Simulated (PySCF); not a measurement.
## From KT3/pcSseg-2 to PBE0/pcSseg-2: the HOMO–LUMO gap of 7 molecules

All runs: PySCF with density fitting, gas phase, non-relativistic, closed shells, each molecule at its own PBE0-D3(BJ)/def2-TZVP geometry. Shieldings use GIAOs. KT3: no exact exchange; PBE0: 25 % exact exchange.

HOMO–LUMO gap (eV):

```csv
molecule,KT3/pcSseg-2,PBE0/pcSseg-2
N#Cc1ccccc1O,3.83,5.63
Fc1cccnc1Cl,4.33,6.20
c1ccc2[nH]ncc2c1,3.85,5.60
N#COc1ccccc1,4.71,6.59
N#Cc1cccc(O)c1,3.84,5.64
Fc1cccc(Cl)n1,4.37,6.24
c1ccn2ccnc2c1,3.41,?
```

What should PBE0/pcSseg-2 give for `c1ccn2ccnc2c1`?

The functional change moves the other 6 molecules by +1.83 eV on average (standard deviation 0.05), which puts `c1ccn2ccnc2c1` at 3.41 + 1.83 = 5.24 eV. A straight line through the pairs, y = 1.127x + 1.30, gives 5.14 eV. The run gave 5.11 eV: the mean change misses by 0.13, the line by 0.03 eV.

Which of the two rules would one have trusted beforehand?

Leaving out each listed molecule in turn and predicting it from the rest, the mean change misses by 0.054 eV on average and the line by 0.031; so the fitted line, and for `c1ccn2ccnc2c1` it was the closer one.

How even is the effect, and which conclusions about the order would change?

Among the 6 molecules with both values given it runs from +1.75 eV for `c1ccc2[nH]ncc2c1` to +1.88 eV for `N#COc1ccccc1`; `c1ccn2ccnc2c1` moves by +1.70 eV, outside this range. The change is of one sign for all of them. Of the 15 pairs among the 6, 2 change order, the widest-spaced at KT3/pcSseg-2 being `c1ccc2[nH]ncc2c1` and `N#Cc1ccccc1O`, 0.02 eV apart there.

Neither level serves as a reference here, and other classes of molecule may behave otherwise.

Wall times with 11 to 15 atoms in the input: PBE0/pcSseg-2 NMR shielding (7 runs), 34 s to 2.5 min each; KT3/pcSseg-2 NMR shielding (7 runs), 43 s to 2.8 min each. They ran on 1 to 2 threads of various AMD EPYC and Intel Xeon processors. The times give a sense of scale, and aren't a controlled comparison. The hosts were shared with other jobs, which can slow a run.
